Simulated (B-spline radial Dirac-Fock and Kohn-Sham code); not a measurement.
**Characteristic X-ray lines: Pu⁴⁺**

System: plutonium as Pu⁴⁺, [Rn] 5f3 7s1 (an excited configuration).

The run's input, task.json:

```json
{"items": [{
  "Z": 94,
  "q": 4,
  "cfg": [[1, 0, 2], [2, 0, 2], [2, 1, 6], [3, 0, 2], [3, 1, 6], [3, 2, 10], [4, 0, 2], [4, 1, 6], [4, 2, 10], [4, 3, 14], [5, 0, 2], [5, 1, 6], [5, 2, 10], [5, 3, 3], [6, 0, 2], [6, 1, 6], [7, 0, 1]],
  "A": 244,
  "rrms": 5.8948,
  "do": ["binding"]
}]}
```

Launch: `python xray_run.py task.json out`

Calculated with a radial finite-basis atomic code, using ΔSCF Dirac-Fock with Breit, self-energy and vacuum polarisation, finite nucleus, configuration average. A line energy is the difference of two single-hole energies; the list is a selection of electric-dipole transitions between resolved j subshells. The model has no electron correlation.

```tsv
line	energy (eV)	wavelength (Å)
Kβ2' (K-N3)	120648.8	0.10276
Kβ2'' (K-N2)	120387.1	0.10299
Kβ1 (K-M3)	117205.2	0.10578
Kβ3 (K-M2)	116221.3	0.10668
Kα1 (K-L3)	103723.9	0.11953
Kα2 (K-L2)	99513.7	0.12459
Lγ4 (L1-O3)	22890.7	0.54164
Lγ6 (L2-O4)	22151.6	0.55971
Lγ3 (L1-N3)	21982.1	0.56402
Lγ2 (L1-N2)	21720.4	0.57082
Lγ1 (L2-N4)	21412.6	0.57902
Lγ5 (L2-N1)	20698.9	0.59899
Lβ3 (L1-M3)	18538.5	0.66879
Lβ1 (L2-M4)	18291.4	0.67783
Lβ5 (L3-O5)	17951.1	0.69068
Lβ7 (L3-O1)	17699.2	0.70051
Lβ4 (L1-M2)	17554.7	0.70628
Lβ2 (L3-N5)	17250.3	0.71874
Lβ15 (L3-N4)	17202.5	0.72073
Lβ6 (L3-N1)	16488.8	0.75193
```
